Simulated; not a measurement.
Species: the thorium ion Th2+. Configuration: [Rn] 5f1 6d0.5 7p0.5 (fractional occupations, a model configuration). Method: Dirac Kohn-Sham, BLYP, spin-unpolarised, spherical densities, finite nucleus; open shells fill j = l - 1/2 first; Fermi nuclear charge, rms radius 5.7848 fm; computed with a radial shooting solver on a logarithmic mesh with Libxc functionals.

Unscreened Slater integrals over Kohn-Sham orbitals (eV). Large and small components are both included. Empty in this configuration: 6d5/2.

| integral | value |
|---|---|
| F0(7p1/2,7p1/2) | 5.7307 |
| F0(7p1/2,5f5/2) | 7.1760 |
| G2(7p1/2,5f5/2) | 0.57282 |
| F0(7p1/2,6d3/2) | 6.6072 |
| G1(7p1/2,6d3/2) | 2.0214 |
| F0(7p1/2,6p3/2) | 7.0228 |
| G2(7p1/2,6p3/2) | 0.54987 |
| F0(7p1/2,6d5/2) | 6.5531 |
| G3(7p1/2,6d5/2) | 1.6158 |
| F0(5f5/2,5f5/2) | 15.321 |
| F2(5f5/2,5f5/2) | 7.4087 |
| F4(5f5/2,5f5/2) | 4.7472 |
| F0(5f5/2,6d3/2) | 10.403 |
| F2(5f5/2,6d3/2) | 3.9752 |
| G1(5f5/2,6d3/2) | 3.0245 |
| G3(5f5/2,6d3/2) | 2.1267 |
| F0(5f5/2,6p3/2) | 13.440 |
| F2(5f5/2,6p3/2) | 6.2907 |
| G2(5f5/2,6p3/2) | 4.7104 |
| G4(5f5/2,6p3/2) | 3.3821 |
| F0(5f5/2,6d5/2) | 10.106 |
| F2(5f5/2,6d5/2) | 3.7513 |
| F4(5f5/2,6d5/2) | 2.1204 |
| G1(5f5/2,6d5/2) | 2.7265 |
| G3(5f5/2,6d5/2) | 1.9408 |
| G5(5f5/2,6d5/2) | 1.4338 |
| F0(6d3/2,6d3/2) | 8.7494 |
| F2(6d3/2,6d3/2) | 4.6792 |
| F0(6d3/2,6p3/2) | 10.054 |
| F2(6d3/2,6p3/2) | 4.9062 |
| G1(6d3/2,6p3/2) | 5.5392 |
| G3(6d3/2,6p3/2) | 3.4697 |
| F0(6d3/2,6d5/2) | 8.5913 |
| F2(6d3/2,6d5/2) | 4.5912 |
| G2(6d3/2,6d5/2) | 4.5832 |
| G4(6d3/2,6d5/2) | 3.0656 |
| F0(6p3/2,6p3/2) | 12.487 |
| F2(6p3/2,6p3/2) | 6.8370 |
| F0(6p3/2,6d5/2) | 9.7926 |
| F2(6p3/2,6d5/2) | 4.6664 |
| G1(6p3/2,6d5/2) | 5.0679 |
| G3(6p3/2,6d5/2) | 3.1844 |
| F0(6d5/2,6d5/2) | 8.4437 |
| F2(6d5/2,6d5/2) | 4.5199 |
| F4(6d5/2,6d5/2) | 3.0229 |

Time and hardware: the calculation behind this needed 0.16 s on one thread (processor not recorded).
